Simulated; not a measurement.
Species: the holmium ion Ho2+. Configuration: [Xe] 4f11.

Method: scalar-relativistic Kohn-Sham, PBEsol, spin-unpolarised, spherical densities, point nucleus; computed with a radial shooting solver on a logarithmic mesh with Libxc functionals.

Energy parts (hartree):
total: -12611.5853
kinetic: 13639.8336
electron-nucleus: -30879.1203
Hartree: 4893.5501
exchange-correlation: -265.8488

Orbitals (lengths in bohr, moments of r in powers of bohr; r(90%) holds 90 % of the orbital's charge):
orbital  occ.  eigenvalue (hartree)      <r^2>  r(90%)
1s          2             -2039.326  0.0005883  0.0376
2s          2             -341.5510   0.009172   0.136
2p          6             -302.6627   0.007443   0.127
3s          2             -76.67444    0.06042   0.337
3p          6             -64.79325    0.06075   0.342
3d         10             -49.71797    0.05074   0.323
4s          2             -15.54956     0.3041   0.746
4p          6             -11.64017     0.3447   0.801
4d         10              -6.36223     0.4137   0.898
4f         11              -0.63602     0.9650    1.48
5s          2              -2.37803      1.832    1.84
5p          6              -1.47415      2.587    2.22

The highest occupied level is 4f at -17.307 eV. The density falls to 0.001 e/bohr^3 at r = 3.36 bohr. For comparison, the ionisation energy in NIST's Atomic Spectra Database is 22.79 eV (semi-empirical). In exact Kohn-Sham theory the highest level is minus the ionisation energy, but local and semilocal functionals leave it too shallow, through self-interaction and a potential that decays too fast; potentials with the right tail come closer. Summed over all electrons, <r^2> = 37.67 bohr^2, which gives a Langevin (diamagnetic) susceptibility term of -29.8 x 10^-6 cm^3/mol.

Beside tabulated values, note that spin-unpolarised runs miss the spin-polarisation part of the exchange energy of open shells.

The run behind this took 0.15 s on one thread (processor not recorded).
